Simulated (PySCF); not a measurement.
C₂H₆Se, SMILES C[Se]C. Atoms are numbered in the order given.

```xyz
9

C      1.4637     0.0000     0.8255
Se     0.0000     0.0000    -0.4777
C     -1.4637     0.0000     0.8255
H      1.4253    -0.9075     1.4588
H      2.4092     0.0000     0.2506
H      1.4253     0.9075     1.4588
H     -1.4253    -0.9075     1.4588
H     -2.4092     0.0000     0.2506
H     -1.4253     0.9075     1.4588
```
Charge 0, spin multiplicity 1.

Geometry: PBE-D3(BJ)/def2-SVP.

Method: PySCF with PBE/def2-TZVPD.

Mulliken values depend strongly on the basis, most of all with diffuse functions as here. ESP charges are fitted to the potential on shells at 1.4 to 2.0 van der Waals radii. Atomic charges (e):

```
atom    IAO  Mulliken  meta-Löwdin  ESP fit
----  -----  --------  -----------  -------
C1    -0.54     -0.59            ?    -0.69
Se2    0.14     -0.03            ?    -0.02
C3    -0.54     -0.59            ?    -0.69
H4     0.15      0.21            ?     0.23
H5     0.17      0.18            ?     0.24
H6     0.15      0.21            ?     0.23
H7     0.15      0.21            ?     0.23
H8     0.17      0.18            ?     0.24
H9     0.15      0.21            ?     0.23
```

Question: Fill in the missing entries. (The exact figures need the calculation; the answer reports its results.)

Answer: 
- C1, meta-Löwdin: -0.44
- Se2, meta-Löwdin: 0.11
- C3, meta-Löwdin: -0.44
- H4, meta-Löwdin: 0.12
- H5, meta-Löwdin: 0.14
- H6, meta-Löwdin: 0.12
- H7, meta-Löwdin: 0.12
- H8, meta-Löwdin: 0.14
- H9, meta-Löwdin: 0.12
